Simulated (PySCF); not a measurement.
A survey of 29Si NMR shifts

[PySCF 2.14.0 with density-fitted response routines: GFN2-xTB geometry; NMR shieldings at PBE0/pcSseg-1/GIAO; no solvent; one computed conformer; non-relativistic; fast rotation and ring inversion assumed for equivalent nuclei]

Shieldings were converted by a linear fit to measured shifts: 29Si: δ = 279.94 − 0.822σ (rms 8.9 ppm, 72 shifts, 25.8 ppm with the 6 outliers that the fit left out vs TMS, solution or neat liquid). A few per cent of atoms miss by over 2 rms, more outside the fitted compound classes.

(1) Give the 29Si shifts of `[SiH3][SiH]([SiH3])P`, `Fc1cc([SiH3])n([SiH3])n1`.

(2) Match the shifts 34.6, -9.0, -29.0, -63.8 ppm to `CCC[Si](P)(P)Cl`, `N[SiH2]S`, `Cc1c([SiH3])cccc1C(=O)Cl`, `F[C@@H]1CCN[Si@@H]1[C@@H]1C[C@@H]1F`.

## Answers

(1) 
```tsv
compound	environment	δ (ppm)
[SiH3:1][SiH:2]([SiH3:3])[PH2:4]	Si2: silicon bonded to P, 2 Si, H	-94.5
[SiH3:1][SiH:2]([SiH3:3])[PH2:4]	Si1/3: silicon bonded to Si, 3 H (×2)	-95.5
[F:1][c:2]1[cH:3][c:4]([SiH3:5])[n:6]([SiH3:7])[n:8]1	Si7: silicon bonded to N, 3 H	-44.8
[F:1][c:2]1[cH:3][c:4]([SiH3:5])[n:6]([SiH3:7])[n:8]1	Si5: silicon bonded to C, 3 H	-79.1
```

(2) 34.6: CCC[Si](P)(P)Cl (silicon bonded to C, Cl, 2 P); -9.0: F[C@@H]1CCN[Si@@H]1[C@@H]1C[C@@H]1F (silicon bonded to 2 C, N, H, in a 5-membered ring); -29.0: N[SiH2]S (silicon bonded to N, S, 2 H); -63.8: Cc1c([SiH3])cccc1C(=O)Cl (silicon bonded to C, 3 H).

Run times: 6 timed runs behind this (PBE0/pcSseg-1 NMR shielding; inputs of 8 to 21 atoms) took 12 to 59 s of wall time each (median 31 s), on one thread of various Arm Neoverse processors. The hosts were shared with other jobs.
